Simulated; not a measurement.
# Pulling the pair apart

The pair of Li⁺ (SMILES [Li+], atom 1) and C2H6S (SMILES CSC, atoms 2–10), both closed shells, in one local arrangement (a lower one may exist), relaxed at PBE0-D4/def2-TZVP:

```
atom    x (Å)    y (Å)    z (Å)
 Li1   0.0994   0.1521  -2.8010
  C2   1.3868  -0.0746   0.3370
  S3  -0.0070  -0.6853  -0.6276
  C4  -1.4076   0.0390   0.2439
  H5   1.4152   1.0140   0.3604
  H6   2.2978  -0.4644  -0.1171
  H7   1.3055  -0.4708   1.3488
  H8  -1.3484   1.1263   0.2695
  H9  -2.3150  -0.2758  -0.2713
 H10  -1.4268  -0.3607   1.2575
```

C2H6S is shifted rigidly along the line between the mean atom positions of the two fragments (negative: closer). Counterpoise interaction energies in kcal/mol. Basis: def2-TZVPPD; cores frozen in the correlated methods. The outer core shell of Li, Na, Mg and K is correlated. B3LYP uses VWN-RPA correlation.

| shift (Å) | PBE-D4 | HF | B3LYP-D4 |
| --- | --- | --- | --- |
| -0.23 | -31.16 | -28.58 | -31.14 |
| -0.12 | -33.60 | -31.55 | -33.60 |
| 0.00 | -34.37 | -32.67 | -34.37 |
| 0.12 | -34.04 | -32.54 | -34.03 |
| 0.28 | -32.46 | -31.06 | -32.43 |
| 0.58 | -28.52 | -26.55 | -28.79 |
| 1.17 | -20.07 | -17.72 | -20.46 |
| 2.33 | -8.75 | -7.92 | -8.65 |

Q: What does CCSD(T) give at these shifts? (To be estimated.)

A: By the calculation: -27.50, -30.30, -31.35, -31.22, -29.82, -25.54, -17.07, -7.53 kcal/mol. For zero shift, CCSD(T) at an estimated basis limit (MP2 extrapolated from triple and quadruple zeta, plus CCSD(T) − MP2 in triple zeta) gives -32.37 kcal/mol. These are counterpoise interaction energies, counted from the two frozen fragments.

The T1 diagnostic stays at or below 0.009.

For scale, one of the runs: CCSD(T)/def2-TZVPPD, 249 basis functions, launched by `dft run in.yaml --threads 4 --pin off --events-out ev --progress --plain --max-ram 9574MiB`. Time: 43 s of wall clock on 4 CPU threads of an Intel Xeon Platinum 8559C; the host was shared. Peak host memory: 5.2 GiB.
